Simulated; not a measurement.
Consider the ligand exchange at the Si–O bond: `CO[Si]Br` + NH₃ → `N[Si]Br` + CH₃OH.

Gas-phase electronic energies from the program, PBE0-D4/def2-TZVP geometries. CBS: MP2 limit from def2 TZ/QZ plus the TZ coupled-cluster correction, frozen cores. This one scheme is used for every species. DFT in def2-TZVPP. For Br outer-core shells are correlated without core-valence functions, which leaves a few kJ/mol of doubt a bond. Scalar relativity is left out up to krypton. One conformer a species, not always the lowest.

```
             level  ΔE (kcal/mol)
RPA@PBE/def2-TZVPP            9.2
SCS-MP2/def2-QZVPP            9.4
```

(1) What does CCSD(T)/CBS give? (Best estimate.)

Largest T1 diagnostic among the species: 0.012.

## Answers

(1) Computed: +9.2 kcal/mol. The listed levels differ from it by 0.0, 0.2 kcal/mol.

In def2-TZVPP, CCSD(T) changes the Hartree–Fock value by +1.0 kcal/mol (the triples alone add +0.3 kcal/mol) and MP2 changes it by +1.3 kcal/mol. From BLYP to BHLYP (50 % exact exchange), in def2-TZVPP and without D4, ΔE moves by −0.8 kcal/mol. Leaving LDA and LC-ωPBE aside and taking each functional with its dispersion term where it has one, the values, not all of them listed here, spread over 2.4 kcal/mol, from HSE06-D4 to BLYP-D4.

CCSD(T)/CBS has its own doubt, a few kJ/mol and more with outer-core shells, so smaller differences from it don't rank the levels.

Wall-clock times of runs on species here (4 to 6 atoms): LC-wPBE/def2-TZVPP single point (2 runs), 0.75 to 1.2 s each on 2 to 4 threads; CCSD(T)/def2-QZVPP single point (2 runs), 10 to 87 s each on 2 threads. They ran on AMD EPYC 7R13 or Arm Neoverse V1 (where recorded). Some hosts were shared, so the times are rough. The program was a development build.
